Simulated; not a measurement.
Excited configurations of Rn3+: one electron is placed in a higher orbital outside [Hg] 6p2. The ground configuration is [Hg] 6p3. All-electron calculation, Dirac Kohn-Sham, LDA (Slater exchange, Perdew-Wang correlation), spin-unpolarised, spherical densities, finite nucleus; open shells fill j = l - 1/2 first; Fermi nuclear charge, rms radius 5.6915 fm. Program: a radial shooting solver on a logarithmic mesh with Libxc functionals. Excitation = E - E(ground); binding = E(ion) - E, where the ion is the core of charge +4; n* = 4/sqrt(2 binding) in atomic units, and the quantum defect is n - n*.

outer orbital  excitation (eV)  binding (eV)     n*  <r> (bohr)
5f5/2                   18.548        19.508  3.340       2.462
6d3/2                   14.756        23.300  3.057       3.005
6f5/2                   26.363        11.693  4.315       5.555
7s1/2                   15.274        22.782  3.091       3.737
7p1/2                   19.015        19.041  3.381       4.233
7d3/2                   25.166        12.890  4.110       5.847

The Delta-SCF ionisation energy is 38.056 eV (NIST Atomic Spectra Database: 37 eV, theoretical). Self-interaction in the functional shifts the binding energies and quantum defects, so they are the method's values and not measured ones. Spin polarisation and multiplet splitting are left out, so open shells lie too high by an amount that depends on their filling.

Beside tabulated values, note that spin-unpolarised runs miss the spin-polarisation part of the exchange energy of open shells.

Time and hardware: 8 timed runs behind this took 0.15 to 0.17 s of wall time each (median 0.16 s), on one thread (processor not recorded).
